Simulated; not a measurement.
Harmonic frequencies (cm⁻¹) at PBE0-D4/def2-TZVP from the program: 106, 120, 182, 256, 287, 394, 454, 612, 639, 656, 707, 778, 830, 971, 988, 1024, 1028, 1052, 1060, 1066, 1211, 1279, 1306, 1407, 1411, 1435, 1458, 1472, 1472, 1503, 1503, 1578, 1661, 3031, 3032, 3080, 3080, 3144, 3144, 3250, 3265, 3684.

Which molecule is it?
A. `N#CC1CCCC1`
B. `C1C[C@@H]2C[C@@H]2C1`
C. `Cc1ccc(C)[nH]1`
D. `CC1(C)COC1`

C.

Wall-clock times of runs on species here: PBE0-D4/def2-TZVP vibrational analysis (4 runs), 2 to 4.1 min each. They ran on one NVIDIA H100 GPU, with 2 threads of AMD EPYC 7R13. Shared hosts and GPUs; development build.
